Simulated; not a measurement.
Consider the ligand exchange at the Si–C bond: `C[Si](O)(O)F` + NH₃ → `N[Si](O)(O)F` + CH₄.

Calculated with an electronic-structure code (gas phase, PBE0-D4/def2-TZVP geometries, no zero-point term in ΔE). CCSD(T)/CBS adds triple-zeta CCSD(T) − MP2 to the extrapolated MP2 energy (def2 sets, frozen cores). This one scheme is used for every species. Functionals use def2-TZVPP. One conformer a species, not always the lowest.

CCSD(T)/CBS gives -0.69 eV.

Problem. Another level gave -0.69 eV. Which?
A. CCSD(T)/def2-TZVPP
B. BHLYP-D4/def2-TZVPP
C. PBE/def2-TZVPP
D. HF/def2-TZVPP

Solution. A. CCSD(T)/def2-TZVPP -0.69, HF/def2-TZVPP -0.81, PBE -0.62, BHLYP-D4 -0.75 eV.

Largest T1 diagnostic among the species: 0.011.

From PBE to PBE0 (25 % exact exchange), in def2-TZVPP and without D4, ΔE moves by −0.04 eV. In def2-TZVPP, CCSD(T) changes the Hartree–Fock value by +0.12 eV (the triples alone add +0.01 eV) and MP2 changes it by +0.10 eV.

CCSD(T)/CBS has its own doubt, a few kJ/mol and more with outer-core shells, so smaller differences from it don't rank the levels.

Wall times of runs on species here: PBE0-D4/def2-TZVP vibrational analysis (4 runs), 1.7 s to 1.8 min each. They ran on 2 to 4 threads of AMD EPYC 7R13 or Intel Xeon 6975P-C (where recorded), plus one NVIDIA H100 GPU for one of the runs. Some shared hosts and GPUs; development build.
